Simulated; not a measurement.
All-electron atom: Cs XXXVI in [Ne] 3s1 3p6 3d2 4f1 (not the ground configuration). All-electron calculation, scalar-relativistic Kohn-Sham, LDA (Slater exchange, Perdew-Zunger correlation), spin-polarised, spherical densities, point nucleus; open shells are filled with parallel spins first (spin-orbit coupling, left out, can overturn this in heavy ions). Program: a radial shooting solver on a logarithmic mesh with Libxc functionals.

Normalised radial functions P(r) = r R(r), r in bohr:

```
   r/bohr * 2p up (the largest magnitude, 3.12, reaches the edge; | marks zero)
 0.002958 |*
 0.003731 |*
 0.004743 | *
 0.005981 |  *
 0.007604 |   *
 0.009589 |     *
  0.01209 |        *
  0.01537 |           *
  0.01939 |                *
  0.02465 |                       *
  0.03108 |                              *
   0.0392 |                                       *
  0.04983 |                                               *
  0.06284 |                                                    *
  0.07989 |                                                      *
   0.1007 |                                                  *
   0.1271 |                                        *
   0.1615 |                           *
   0.2037 |               *
    0.259 |      *
   0.3266 | *
   0.4118 *
   0.5236 *
   0.6603 *
   0.8394 *
    1.059 *
    1.335 *
```

2p up: eigenvalue -6860.5 eV, 0 radial nodes, <r> = 0.0973 bohr, 90 % of the charge inside 0.158 bohr.

The run behind this took 0.15 s of wall time on one thread (processor not recorded).
